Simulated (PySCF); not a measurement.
Spectra and structures to be paired. Level of theory: PySCF 2.14.0, density-fitted response routines, TDDFT wB97X-D/def2-SVPD, vertical, gas phase, core orbitals frozen in the response. Geometries: GFN2-xTB; one conformer of each isolated species. Triplets are in the Tamm–Dancoff approximation.

A. `C=C(C(=O)F)C(F)(F)F`
B. `C#CC1=C(C)N(C)N=N1`
C. `Clc1cnn[nH]1`
D. `CC1=CCCP1P`
E. `C=Cc1ncc(C)nn1`

Lowest singlet levels (six at most, fewer where fewer were computed) with oscillator strengths:

1. 5.85 eV (f 0.009); 5.87 eV (f 0.236); 6.01 eV (f 0.000); 6.14 eV (f 0.000); 6.28 eV (f 0.076); 6.67 eV (f 0.001); T1 4.30 eV
2. 5.68 eV (f 0.007); 6.60 eV (f 0.199); 6.77 eV (f 0.000); 7.11 eV (f 0.005); 7.34 eV (f 0.021); 7.54 eV (f 0.000); T1 4.58 eV
3. 3.14 eV (f 0.004); 3.70 eV (f 0.000); 4.86 eV (f 0.101); 5.52 eV (f 0.528); 5.55 eV (f 0.000); 6.07 eV (f 0.000); T1 2.51 eV
4. 5.29 eV (f 0.000); 6.77 eV (f 0.389); 7.44 eV (f 0.001); 8.20 eV (f 0.001); 8.22 eV (f 0.034); 8.54 eV (f 0.001); T1 4.05 eV
5. 5.14 eV (f 0.109); 5.75 eV (f 0.076); 5.87 eV (f 0.023); 6.11 eV (f 0.014); 6.33 eV (f 0.088); 6.71 eV (f 0.086); T1 4.02 eV

Task: Match each spectrum to its molecule.

Result: 1 = B, 2 = C, 3 = E, 4 = A, 5 = D.
- A: S1 at 5.29 eV, HOMO-1→LUMO (92%); Löwdin shares by element: HOMO (one of a set within 0.03 eV) carbon 76% or more, oxygen 11%; LUMO carbon 69% or more, oxygen 16% (atoms not listed hold the other 16%); HOMO -11.64 and LUMO -0.97 eV; point group Cs, 1 of its 6 listed states under f = 0.0005.
- B: S1 at 5.85 eV, HOMO-1→LUMO+1 (74%), HOMO-1→LUMO (18%); Löwdin shares by element: HOMO carbon 69% or more (atoms not listed hold the other 31%); LUMO carbon 51% or more, nitrogen 13% or more (atoms not listed hold the other 36%); HOMO -8.60 and LUMO 1.44 eV; point group Cs, 2 of its 6 listed states under f = 0.0005.
- C: S1 at 5.68 eV, HOMO-1→LUMO (94%); Löwdin shares by element: HOMO carbon 45%, nitrogen 21% or more, chlorine 21%; LUMO nitrogen 60%, carbon 21% or more (atoms not listed hold the other 19%); HOMO -9.57 and LUMO 1.24 eV; point group Cs, 2 of its 6 listed states under f = 0.0005.
- D: S1 at 5.14 eV, HOMO→LUMO (93%); Löwdin shares by element: HOMO phosphorus 68%, carbon 16% or more (atoms not listed hold the other 16%); LUMO phosphorus 40%, carbon 37% or more (atoms not listed hold the other 22%); HOMO -7.92 and LUMO 1.49 eV.
- E: S1 at 3.14 eV, HOMO→LUMO (82%), HOMO→LUMO+1 (16%); Löwdin shares by element: HOMO nitrogen 77%, carbon 7% or more (atoms not listed hold the other 16%); LUMO nitrogen 43% or more, carbon 24% or more (atoms not listed hold the other 34%); HOMO -8.61 and LUMO -0.25 eV; point group Cs, 3 of its 6 listed states under f = 0.0005.

Cost: 5 timed runs behind this (TDDFT wB97X-D/def2-SVPD; inputs of 8 to 17 atoms) needed 12 to 82 s of wall time each (median 64 s), on one thread of Arm Neoverse V1 or Arm Neoverse V2 (where recorded). Some hosts were shared with other jobs.
